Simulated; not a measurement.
Species: S III. Configuration: [Ne] 3s2 3p2 (the NIST ground configuration). Method: scalar-relativistic Kohn-Sham, RPBE, spin-polarised, spherical densities, finite nucleus; open shells are filled with parallel spins first; Fermi nuclear charge, rms radius 3.2611 fm; computed with a radial shooting solver on a logarithmic mesh with Libxc functionals.

Local quantities along the radius. ELF = 1/(1 + alpha^2) is the electron localisation function; alpha = (tau - tau_W)/tau_unif compares the Pauli kinetic energy density with that of the uniform gas (summed over spins). tau is taken from the large components.

```
   r/bohr * ELF (the largest magnitude, 1, reaches the edge; | marks zero)
 0.003135 |                                                      *
 0.004018 |                                                      *
  0.00519 |                                                      *
 0.006651 |                                                      *
 0.008523 |                                                      *
  0.01092 |                                                      *
  0.01411 |                                                      *
  0.01808 |                                                      *
  0.02317 |                                                      *
  0.02969 |                                                      *
  0.03835 |                                                      *
  0.04914 |                                                      *
  0.06298 |                                                     *
  0.08135 |                                                  *
   0.1042 |                                     *
   0.1336 |                 *
   0.1712 |           *
   0.2211 |                      *
   0.2834 |                                      *
   0.3631 |                                              *
   0.4653 |                                              *
   0.6011 |                                     *
   0.7703 |          *
   0.9871 |      *
    1.265 |                                 *
    1.634 |                                                *
    2.094 |                                              *
    2.683 |                                  *
    3.466 |          *
    4.441 |*
    5.692 *
```

On this mesh the ELF has minima near r = 0.17, 0.88 bohr, which separate the shells, and maxima near 0.41 (0.87), 1.8 (0.89).

Time and hardware: the run behind this took 0.18 s of wall time on one thread (processor not recorded).
